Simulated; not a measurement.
System: C$_{3}$H$_{4}$NSSi, net charge 0, doublet state. It need not be the lowest isomer of its formula. 
Coordinates optimised at B3LYP-D3(BJ)/def2-TZVP:
SMILES: [SiH3]c1nc[c]s1
```xyz
10

Si    -2.1006    -0.4929     0.1491
C     -0.2501    -0.2439     0.0113
N      0.6138    -1.2258    -0.0915
C      1.9154    -0.7924    -0.1794
C      2.0062     0.5581    -0.1393
S      0.5060     1.3426     0.0069
H     -2.7212     0.8476     0.2451
H     -2.6025    -1.1966    -1.0503
H     -2.4116    -1.2810     1.3607
H      2.7227    -1.5015    -0.2681
```
Charge 0, spin multiplicity 2.

Total electronic energies in hartree. Valence correlation only, unless marked. UHF or UKS for open shells. Spin-orbit coupling is left out. No relativistic terms. CBS marks a two-point X^-3 extrapolation of the correlation energy; Hartree-Fock from the larger set.

The UHF reference is spin-contaminated (<S^2> 0.42 over the pure value in the largest basis). 

```tsv
level	program	energy (Eh)
PBE0-D3(BJ)/def2-TZVPD	unnamed code + dftd3	-858.68659
PBE0/def2-TZVPD	unnamed code	-858.67681
BHLYP-D3(BJ)/def2-TZVPD	unnamed code + dftd3	-859.04393
RI-MP2/cc-pV(Q+d)Z	unnamed code	-857.82871
SCS-MP2/6-31G*	unnamed code	-857.38442
CCSD/cc-pwCVTZ	unnamed code	-857.82053
CCSD(T)/cc-pV(D+d)Z	unnamed code	-857.61010
CCSD(T)/cc-pV(T+d)Z	unnamed code	-857.86157
CCSD(T)/CBS(cc-pV(T+d)Z,cc-pV(Q+d)Z)	unnamed code	-857.9830
```

Totals of different functionals don't rank their quality; only differences between species are comparable.
